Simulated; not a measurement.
Family: bare boron clusters. Gas-phase values, no solvent. Each species was relaxed from one start; no search for lower structures was made at this level. Multiplicities of some members were assumed. Strings in code marks are SMILES.

All values below come from an electronic-structure code with PBE-D3(BJ)/def2-SVPD // PBE0-D3(BJ)/def2-SVP.

```json
[
 {"species": "B9- wheel", "dipole moment (D)": "–", "vertical electron affinity (Delta-SCF) (eV)": "–", "HOMO (eV)": "-1.09", "HOMO–LUMO gap (eV)": "–"},
 {"species": "B12 (quasi-planar)", "dipole moment (D)": "2.01", "vertical electron affinity (Delta-SCF) (eV)": "2.12", "HOMO (eV)": "-6.42", "HOMO–LUMO gap (eV)": "2.16"},
 {"species": "B20 double ring", "dipole moment (D)": "0.00", "vertical electron affinity (Delta-SCF) (eV)": "2.26", "HOMO (eV)": "-5.35", "HOMO–LUMO gap (eV)": "1.31"},
 {"species": "B24 double ring", "dipole moment (D)": "0.00", "vertical electron affinity (Delta-SCF) (eV)": "2.62", "HOMO (eV)": "-5.65", "HOMO–LUMO gap (eV)": "1.29"}
]
```
